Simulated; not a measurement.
Mo2+, 40 electrons, occupied as [Kr] 4d4 (the NIST ground configuration).

All-electron calculation, Dirac Kohn-Sham, BLYP, spin-unpolarised, spherical densities, finite nucleus; open shells fill j = l - 1/2 first; Fermi nuclear charge, rms radius 4.4091 fm. Program: a radial shooting solver on a logarithmic mesh with Libxc functionals.

Energy parts (eV):
total: -110175.626
kinetic: 114247.999
electron-nucleus: -265452.650
Hartree: 44395.995
exchange-correlation: -3366.970

Orbitals (lengths in bohr, moments of r in powers of bohr; r(max) is where P^2 peaks; r(90%) holds 90 % of the orbital's charge):
orbital  occ.  eigenvalue (eV)  r(90%)   <1/r>   r(max)      <r>  small-component weight
1s1/2       2        -19834.69  0.0630   43.55  0.02287  0.03516                2.35e-02
2s1/2       2        -2816.604   0.237   9.912   0.1297   0.1534                4.81e-03
2p1/2       2        -2592.962   0.214   9.890   0.1009   0.1307                4.82e-03
2p3/2       4        -2486.337   0.220   9.417   0.1047   0.1353                4.66e-03
3s1/2       2        -494.4046   0.634   3.390   0.3838   0.4288                1.28e-03
3p1/2       2        -409.3142   0.641   3.289   0.3709   0.4234                1.23e-03
3p3/2       4        -391.7591   0.656   3.175   0.3803   0.4340                1.19e-03
3d3/2       4        -241.2314   0.661   2.987   0.3208   0.4133                1.07e-03
3d5/2       6        -237.9074   0.666   2.957   0.3235   0.4168                1.06e-03
4s1/2       2         -82.4954    1.61   1.241   0.9875    1.103                2.92e-04
4p1/2       2         -58.2196    1.79   1.120    1.052    1.207                2.45e-04
4p3/2       4         -55.6830    1.83   1.087    1.077    1.237                2.35e-04
4d3/2       4         -20.8132    2.74  0.7691    1.342    1.731                1.26e-04
4d5/2       0         -20.5647    2.76  0.7614    1.354    1.747                1.24e-04
5s1/2       0         -17.8646    4.25  0.4375    2.625    2.943                4.86e-05
5p1/2       0         -13.0560    5.04  0.3676    3.092    3.477                3.59e-05
5p3/2       0         -12.7689    5.13  0.3602    3.159    3.544                3.49e-05

The highest occupied level is 4d3/2 at -20.813 eV. The electron density at the nucleus is 9.089e+04 e/bohr^3. Summed over all electrons, <r^2> = 31.43 bohr^2, which gives a Langevin (diamagnetic) susceptibility term of -24.9 x 10^-6 cm^3/mol. For comparison, the ionisation energy in NIST's Atomic Spectra Database is 27.1 eV (semi-empirical). In exact Kohn-Sham theory the highest level is minus the ionisation energy, but local and semilocal functionals leave it too shallow, through self-interaction and a potential that decays too fast; potentials with the right tail come closer. The density falls to 0.001 e/bohr^3 at r = 3.62 bohr.

Beside tabulated values, note that spin-unpolarised runs miss the spin-polarisation part of the exchange energy of open shells.

Time and hardware: the calculation behind this took 0.15 s of wall time on one thread (processor not recorded).
